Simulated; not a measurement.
Values are calculated unless marked as measured or tabulated.
Species: neutral rutherfordium. Configuration: [Rn] 5f14 6d2 7s2.

Code: a radial shooting solver on a logarithmic mesh with Libxc functionals. Model: scalar-relativistic Kohn-Sham, PBE, spin-polarised, spherical densities, point nucleus; open shells are filled with parallel spins first (spin-orbit coupling, left out, can overturn this in heavy ions); hard spherical wall at 3 bohr.

Energy parts (hartree):
total: -38521.6713
kinetic: 48624.8853
electron-nucleus: -100666.5968
Hartree: 14114.7979
exchange-correlation: -594.7579

Orbitals (lengths in bohr, moments of r in powers of bohr; r(90%) holds 90 % of the orbital's charge):
| orbital | occ. | eigenvalue (hartree) | r(90%) |
|---|---|---|---|
| 1s down | 1 | -5817.213 | 0.0211 |
| 1s up | 1 | -5817.213 | 0.0211 |
| 2s up | 1 | -1142.468 | 0.0739 |
| 2s down | 1 | -1142.465 | 0.0739 |
| 2p up | 3 | -896.1817 | 0.0752 |
| 2p down | 3 | -896.1796 | 0.0752 |
| 3s up | 1 | -298.7100 | 0.180 |
| 3s down | 1 | -298.7095 | 0.180 |
| 3p up | 3 | -232.2781 | 0.194 |
| 3p down | 3 | -232.2775 | 0.194 |
| 3d up | 5 | -186.2021 | 0.184 |
| 3d down | 5 | -186.2007 | 0.184 |
| 4s up | 1 | -80.83999 | 0.373 |
| 4s down | 1 | -80.83827 | 0.373 |
| 4p up | 3 | -59.31009 | 0.414 |
| 4p down | 3 | -59.30853 | 0.414 |
| 4d up | 5 | -41.74785 | 0.437 |
| 4d down | 5 | -41.74596 | 0.437 |
| 4f up | 7 | -24.45405 | 0.436 |
| 4f down | 7 | -24.45231 | 0.436 |
| 5s up | 1 | -18.56547 | 0.738 |
| 5s down | 1 | -18.56108 | 0.738 |
| 5p up | 3 | -11.59347 | 0.851 |
| 5p down | 3 | -11.58994 | 0.851 |
| 5d up | 5 | -5.46372 | 0.999 |
| 5d down | 5 | -5.46051 | 0.999 |
| 6s up | 1 | -2.15658 | 1.65 |
| 6s down | 1 | -2.13400 | 1.64 |
| 6p up | 3 | -0.57685 | 2.04 |
| 6p down | 3 | -0.53432 | 2.03 |
| 5f up | 7 | 0.08859 | 1.51 |
| 5f down | 7 | 0.10162 | 1.49 |
| 6d up | 2 | 0.76490 | 2.34 |
| 6d down | 0 | 0.82152 | 2.34 |
| 7s up | 1 | 1.04984 | 2.50 |
| 7s down | 1 | 1.10204 | 2.50 |
| 7p up | 0 | 2.02025 | 2.56 |
| 7p down | 0 | 2.06269 | 2.56 |
| 6f up | 0 | 2.15849 | 2.50 |
| 6f down | 0 | 2.21211 | 2.51 |
| 7d up | 0 | 3.41755 | 2.60 |
| 7d down | 0 | 3.45488 | 2.60 |

The highest occupied level is 7s down at 29.988 eV. The configuration is held as typed, so some empty levels lie below it. The pressure on the wall is 1350 GPa.

Timing: the calculation behind this took 0.4 s of wall time on one thread (processor not recorded).
